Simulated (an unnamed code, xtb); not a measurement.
## Isomers of CH2AuFO in order of energy

3 gas-phase structures of CH2AuFO, found in a search over its isomers (lower ones may exist). Each was relaxed with GFN2-xTB:

A. `O[C@H](F)[Au]`, a singlet
B. `FC[O][Au]`, a singlet
C. a singlet given by its coordinates

C (Å):

```yaml
atoms:
  - { symbol: C, position_ang: [1.1744, -0.0529, 0.7990] }
  - { symbol: Au, position_ang: [-1.1907, 0.1205, -1.1373] }
  - { symbol: F, position_ang: [0.8248, 0.9568, 1.5998] }
  - { symbol: O, position_ang: [0.7643, -0.1573, -0.3117] }
  - { symbol: H, position_ang: [1.8690, -0.7239, 1.3137] }
  - { symbol: H, position_ang: [-2.5607, 0.0685, -1.5725] }
```

Close contacts (Å): C1–F3 1.34, C1–O4 1.19, Au2–O4 2.14, C1–H5 1.09, Au2–H6 1.44.

**Question.** Estimate their order in r2SCAN-D4/def2-SVP energy at these geometries, lowest first.

**Answer.** Calculated order at r2SCAN-D4/def2-SVP: C (0.000), A (0.392), B (1.092) eV.

Energies above the lowest of each column, in eV; the last columns are at PBE0-D3(BJ)/def2-SVP geometries and were run for some of them only (a dash: not run or not comparable):

```csv
structure,GFN2-xTB,r2SCAN-D4/def2-SVP,PBE0-D3(BJ)/def2-SVP,CCSD(T)/def2-TZVP
C,0.000,0.000,0.000,0.000
A,0.673,0.392,0.522,0.458
B,0.586,1.092,–,–
```

Every level run on C puts it lowest or level with the lowest. Some further structures that were screened fall inside this span and aren't listed. Flexible structures stand in one conformer each, not always the lowest. Frequencies (PBE0-D3(BJ)/def2-SVP) were run for A, C alone. Large T1 diagnostics make some coupled-cluster values less sure. Atoms past krypton carry core potentials in the def2 sets, without spin–orbit terms.

Programs: unnamed code, xtb 6.7.1.

Wall times with 6 atoms in the input: unnamed code (9 runs), 5.1 s to 3.5 min each. They ran on one thread of Intel Xeon at 2.5 GHz (Skylake/Cascade Lake). Each time covers all that its run computed. The hosts were shared with other jobs. The unnamed code was a development build.
